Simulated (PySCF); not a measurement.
An unknown gives this computed stick spectrum. The calculation used TDDFT CAM-B3LYP/def2-SVPD, vertical, gas phase, core orbitals frozen in the response (PySCF 2.14.0, density-fitted response routines). Geometries: PBE0-D3(BJ)/def2-SVP, one conformer each. Relativistic effects are left out although some hold elements past zinc.

| state | E (eV) | λ (nm) | f |
| --- | --- | --- | --- |
| S1 | 5.80 | 213.6 | 0.0007 |
| S2 | 6.69 | 185.4 | 0.0002 |
| S3 | 7.05 | 175.7 | 0.0075 |
| S4 | 7.41 | 167.3 | 0.217 |
| S5 | 7.79 | 159.1 | 0.036 |
| S6 | 8.07 | 153.6 | 0.0004 |
| S7 | 8.10 | 153.2 | 0.0087 |
| S8 | 8.29 | 149.5 | 0.0092 |
| S9 | 8.93 | 138.8 | 0.0005 |
| S10 | 9.08 | 136.5 | 0.0050 |

Orbital energies (eV): HOMO-3 -12.49, HOMO-2 -11.49, HOMO-1 -8.85, HOMO -8.82, LUMO 1.07, LUMO+1 1.80, LUMO+2 1.83.

Task: Which structure fits?
A. `C1OCOCO1`
B. `[H][Ge]([CH3])([CH3])[O]C`
C. `CNC(C)=O`
D. `N(=C\CO)/C`

Result: C. Its S1 lies at 5.80 eV; the nearest of the others has S1 at 5.53 eV. S1 is HOMO→LUMO+2 (69%), HOMO-1→LUMO+2 (12%), HOMO→LUMO+1 (9%). Löwdin shares by element: HOMO (one of a set within 0.03 eV) oxygen 63%, carbon 18% or more, nitrogen 12%; LUMO carbon 45%, hydrogen 18% or more (atoms not listed hold the other 37%). At the same level the other candidates give, for their lowest levels:
- `C1OCOCO1`: 8.08 eV (f 0.047); 8.39 eV (f 0.001 summed over 2 states); 8.72 eV (f 0.168); 8.89 eV (f 0.059 summed over 2 states); 9.09 eV (f 0.001 summed over 2 states); T1 7.78 eV; HOMO -9.68, LUMO 1.34 eV
- `[H][Ge]([CH3])([CH3])[O]C`: 7.09 eV (f 0.002); 7.46 eV (f 0.014); 7.79 eV (f 0.001); 7.85 eV (f 0.029); 7.98 eV (f 0.095); T1 6.77 eV; HOMO -8.88, LUMO 1.15 eV
- `C/N=C/CO`: 5.53 eV (f 0.001); 6.72 eV (f 0.099); 7.60 eV (f 0.002); 7.66 eV (f 0.026); 7.87 eV (f 0.000); T1 4.77 eV; HOMO -9.21, LUMO 0.78 eV

Shape of the structure used: `[CH3:1][NH:2][C:3]([CH3:4])=[O:5]`: C1–N2–C3–C4 179°.
Triplets come from the Tamm–Dancoff approximation.

Time and hardware: 4 timed runs behind this (TDDFT CAM-B3LYP/def2-SVPD; inputs of 12 to 15 atoms) needed 74 s to 2 min of wall time each, on one thread of Arm Neoverse V1 (where recorded). Some hosts were shared with other jobs, which can slow a run.
